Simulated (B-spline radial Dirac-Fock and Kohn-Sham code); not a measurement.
Internal conversion coefficients of Lv at 100 keV

Z = 116 (livermorium), transition energy 100 keV. Method: a Dirac-Hartree-Slater potential of the neutral atom with a Latter tail (no hole, which puts coefficients of high multipoles low close above an edge), finite nucleus with surface currents. Computed with a radial B-spline solver. The K shell is not open to conversion at this energy. Subshells that would emit electrons below 1 keV are left out.

```tsv
subshell	electron energy (keV)	E1	E2	M1	M2	M5
L1	56.07	0.0480	4.26	39.4	380	51600
L2	56.94	0.0753	55.8	8.78	40.5	6670
L3	70.38	0.0472	23.6	0.0586	107	1.11e+06
M1	88.08	0.0126	1.61	9.89	117	61100
M2	88.56	0.0166	16.8	2.49	15.4	8430
M3	91.84	0.0118	7.62	0.0173	35.3	697000
M4	92.64	0.00178	0.156	0.00179	0.886	17600
M5	93.18	0.00174	0.0356	0.000773	0.0146	201000
total		0.233	121	65.8	770	2.68e+06
```

Task: For a pure M1 transition, what fraction of decays emits a photon?

Result: 1/(1 + α) = 0.0150 with the total α = 65.8; the total includes the outer subshells that are not listed.
